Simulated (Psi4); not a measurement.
C4H16Ga2N2, singlet, at a GFN2-xTB geometry (such geometries of metal compounds can be far from the true shape). Base run: PBE/6-31G (Psi4).

The Psi4 input:
```
memory 2 GB

molecule {
0 1
Ga    1.48602766   -0.02870464    0.00277676
Ga   -1.48602811    0.02870452   -0.00252355
N     0.02735221    1.41668289    0.00722239
H     0.04076898    2.03652069   -0.80235586
H     0.03768029    2.02679436    0.82422060
C     2.29678491   -0.04527347    1.85729481
H     2.90717867   -0.93629458    2.02914745
H     1.50838124   -0.03041697    2.61620418
H     2.94112821    0.82134301    2.03000868
C     2.28608292   -0.04324711   -1.85631290
H     2.89525504   -0.93410565   -2.03310112
H     2.92920581    0.82359563   -2.03223986
H     1.49282297   -0.02755555   -2.61019969
N    -0.02737561   -1.41668884    0.00583406
H    -0.03788947   -2.03578903   -0.80435127
H    -0.04063103   -2.02754412    0.82223400
C    -2.30342741    0.04358567    1.84909087
H    -2.94838423   -0.82318670    2.01870474
H    -2.91443469    0.93445089    2.01956597
H    -1.51774898    0.02803671    2.61080744
C    -2.27941464    0.04494146   -1.86445493
H    -2.92190140   -0.82173964   -2.04347534
H    -1.48345757    0.02993521   -2.61550753
H    -2.88795063    0.93596164   -2.04261408
}

set {
  basis 6-31g
}

energy('pbe')
print_variables()
```

Each row names what was changed in the base input (with any setting that the change needs).

```
change                                            ΔE vs base (eV)  point group used  SCF cycles
------------------------------------------------  ---------------  ----------------  ----------
base                                                         0.00                c1          10
jitter_ang = 0.002                                           0.00                c1          11
molecule keys = symmetry c1, no_reorient, no_com             0.00                c1          10
molecule keys = symmetry c1                                  0.00                c1          10
molecule keys = no_reorient                                  0.00                c1          10
```
